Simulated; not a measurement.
Values are calculated unless marked as measured or tabulated.
Correlation energies from several functionals, in hartree. Species: He+ 1s1; Ge3+ [Ar] 3d10 4s1; Cr20+ [He] 2s2; Al2+ [Ne] 3s1. Level of theory: non-relativistic Kohn-Sham, exchange-only LDA, spin-polarised, spherical densities, point nucleus (a radial shooting solver on a logarithmic mesh with Libxc functionals). Every spin shell is full or empty, so the densities are truly spherical. Functionals are evaluated on that one density, not self-consistently.

| functional | He+ | Ge3+ | Cr20+ | Al2+ |
|---|---|---|---|---|
| PW92 | -0.029152 | -2.7098 | -0.43532 | -0.87597 |
| PZ | -0.029275 | -2.7053 | -0.43566 | -0.87283 |
| Chachiyo | -0.028933 | -2.6705 | -0.43083 | -0.86023 |
| LYP | 0 | -1.4357 | -0.13959 | -0.44270 |
| P86 | 0.0022546 | -1.6145 | -0.23590 | -0.43992 |
| PW91 | -0.0071917 | -1.5503 | -0.14198 | -0.43332 |
| AM05 | -0.025463 | -2.5014 | -0.38213 | -0.78982 |
| OP (B88) | 0 | -1.3917 | -0.16312 | -0.43103 |
| TPSS | 0 | -1.4258 | -0.11250 | -0.39273 |
| revTPSS | 0 | -1.4452 | -0.11591 | -0.40267 |
| SCAN | 0 | -1.4305 | -0.11761 | -0.38962 |
| r2SCAN | 0 | -1.4395 | -0.11806 | -0.39298 |
| B95 | 0 | -1.7237 | -0.18954 | -0.46147 |

Time and hardware: 4 timed runs behind this took 0.06 to 0.15 s of wall time each, on one thread of AMD EPYC 7R43. The hosts were shared with other jobs.
